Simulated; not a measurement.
Reactions of CH8AlGaOSi (`[CH3][AlH][O][SiH2][GaH2]`).

Isolated molecules relaxed with PBE0-D4/def2-TZVP; ΔE leaves out vibrations. CBS: MP2 limit from def2 TZ/QZ plus the TZ coupled-cluster correction, frozen cores. This one scheme is used for every species. Double bonds are as drawn, so ΔE can hold a change between cis and trans. DFT in def2-TZVPP. Elements past krypton have def2 core potentials. For Ga, Ge, Sb outer-core shells are correlated without core-valence functions, which leaves a few kJ/mol of doubt a bond. Scalar relativity is left out up to krypton. Each species was taken in one conformer, which may not be the lowest. Close contacts that the SMILES don't draw, and that count in the energies: Ga···O 2.19 Å in `OP[SiH2][GaH2]`; Ga···Cl 2.76 Å in `ClC[SiH2][GaH2]`; O···Ga 2.22 Å in `C[C](C)([GaH2])CO`.

```tsv
reaction	ωB97M-V (kcal/mol)	CCSD/CBS(def2) (kcal/mol)
`[CH3][AlH][O][SiH2][GaH2]` + `[OH][GaH][F]` → `[CH3][AlH][O][SiH2]O` + `[F][GaH][GaH2]`	-22.3	-21.8
`[CH3][AlH][O][SiH2][GaH2]` + `[NH2][AlH][OH]` → `[NH2][AlH][GaH2]` + `[CH3][AlH][O][SiH2]O`	2.1	1.9
`[CH3][AlH][O][SiH2][GaH2]` + `OP[SiH3]` → `OP[SiH2][GaH2]` + `[CH3][AlH][O][SiH3]`	-12.6	-11.6
`[CH3][AlH][O][SiH2][GaH2]` + `C#CCCl` → `ClC[SiH2][GaH2]` + `C#C[O][AlH][CH3]`	32.6	36.4
`[CH3][AlH][O][SiH2][GaH2]` + `C[SiH2]P` → `P[SiH2][GaH2]` + `[CH3][AlH][O][SiH2]C`	-4.5	-4.7
`[CH3][AlH][O][SiH2][GaH2]` + `[OH][SbH2]` → `[GaH2][O][SbH2]` + `[CH3][AlH][O][SiH3]`	-17.8	-18.3
`[CH3][AlH][O][SiH2][GaH2]` + `B/C=C/O` → `B/C=C\O[SiH2][GaH2]` + `[CH3][AlH][OH]`	11.3	11.3
`[CH3][AlH][O][SiH2][GaH2]` + `[SiH3][GeH3]` → `[GaH2][GeH3]` + `[CH3][AlH][O][SiH2][SiH3]`	-2.2	-2.1
`[CH3][AlH][O][SiH2][GaH2]` + `CC(C)(C)CO` → `C[C](C)([GaH2])CO` + `[CH3][AlH][O][SiH2]C`	-9.3	-9.1
`[CH3][AlH][O][SiH2][GaH2]` + `[SiH3][SiH3]` → `[SiH3][SiH2][GaH2]` + `[CH3][AlH][O][SiH3]`	-4.5	-4.8
```

Task: Give the CCSD(T)/CBS values in the same order. (Estimate.)

Result: the program gave: -21.1, 2.0, -12.6, 34.9, -4.8, -18.4, 10.9, -2.3, -9.7, -4.9 kcal/mol.

Largest T1 diagnostic: 0.016, for `[GaH2][O][SbH2]`.

Wall-clock times of runs on species here (5 to 18 atoms): PBE0-D4/def2-TZVPP single point (27 runs), 0.8 to 6 s each on 2 to 4 threads, plus one NVIDIA H100 GPU for 4 of the runs; PBE0-D4/def2-TZVP vibrational analysis (22 runs), 20 s to 3.7 min each on 2 to 4 threads, plus one NVIDIA H100 GPU for 3 of the runs. They ran on various AMD EPYC, Arm Neoverse and Intel Xeon processors (where recorded). Some hosts and some GPUs were shared with other jobs. The program was a development build.
